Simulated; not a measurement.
Species: Si IV. Configuration: [Ne] 3s0.75 3d0.25 (fractional occupations, a model configuration).

All-electron calculation, scalar-relativistic Kohn-Sham, LDA (Slater exchange, Perdew-Wang correlation), spin-polarised, spherical densities, finite nucleus; open shells are filled with parallel spins first; Fermi nuclear charge, rms radius 3.1224 fm. Program: a radial shooting solver on a logarithmic mesh with Libxc functionals.

Energy parts (eV):
part                      energy
total                  -7796.712
kinetic                 7810.381
electron-nucleus      -18238.959
Hartree                 3141.405
exchange-correlation    -509.539

Orbitals (lengths in bohr, moments of r in powers of bohr; r(90%) holds 90 % of the orbital's charge):
orbital,occ.,eigenvalue (eV),<r^4>,<1/r>,r(90%)
1s up,1,-1817.273,0.0007288,13.60,0.200
1s down,1,-1817.114,0.0007289,13.60,0.200
2s up,1,-176.0588,0.2749,2.579,0.896
2s down,1,-175.8091,0.2718,2.582,0.894
2p up,3,-133.0156,0.2876,2.471,0.899
2p down,3,-132.7568,0.2819,2.475,0.896
3s up,0.75,-40.8560,22.63,0.7514,2.71
3s down,0,-38.5262,23.67,0.7507,2.74
3d up,0.25,-20.8896,76.40,0.4984,3.70
3d down,0,-18.9724,96.30,0.4807,3.92

The highest occupied level is 3d up at -20.890 eV. The configuration is held as typed, so some empty levels lie below it. The electron density at the nucleus is 1893 e/bohr^3 (large components only). Summed over all electrons, <r^2> = 7.515 bohr^2, which gives a Langevin (diamagnetic) susceptibility term of -5.95 x 10^-6 cm^3/mol. The density falls to 0.001 e/bohr^3 at r = 3.16 bohr. The spin density at the nucleus is 5.647 e/bohr^3 (1s 0.076, 2s -0.094, 3s 5.666).

Run time: the run behind this needed 0.07 s (wall time) on one thread (processor not recorded).
